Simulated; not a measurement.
Consider the redistribution: `B[SiH2]OC` + `CO[CH2][GaH][OH]` → `B[SiH2]COC` + `C[O][GaH][OH]`.

Isolated molecules relaxed with PBE0-D4/def2-TZVP; ΔE leaves out vibrations. CCSD(T)/CBS is the MP2 limit (def2-TZVPP, def2-QZVPP) plus CCSD(T) − MP2 in def2-TZVPP, frozen cores. Functionals use def2-TZVPP. For Ga outer-core shells are correlated without core-valence functions, which leaves a few kJ/mol of doubt a bond. Scalar relativity is left out up to krypton. Each species was taken in one conformer, which may not be the lowest.

```tsv
level	ΔE (kJ/mol)
PBE0	16.8
MP2/def2-TZVPP	14.9
HF/def2-QZVPP	18.0
HF/CBS(def2)	18.0
```

(1) What does CCSD(T)/CBS give? (An estimate is asked.)

Largest T1 diagnostic among the species: 0.015.

## Answers

(1) Computed: +19.2 kJ/mol. The listed levels differ from it by -2.4, -4.3, -1.2, -1.2 kJ/mol.

In def2-TZVPP, CCSD(T) changes the Hartree–Fock value by −3.5 kJ/mol (the triples alone add −1.1 kJ/mol) and MP2 changes it by −3.4 kJ/mol.

CCSD(T)/CBS has its own doubt, a few kJ/mol and more with outer-core shells, so smaller differences from it don't rank the levels.

Wall times of runs on species here: CCSD(T)/def2-TZVPP single point (4 runs), 7.5 s to 5.8 min each. They ran on 2 to 4 threads of various AMD EPYC and Arm Neoverse processors, plus one NVIDIA H100 GPU for one of the runs. Shared hosts and GPUs; development build.
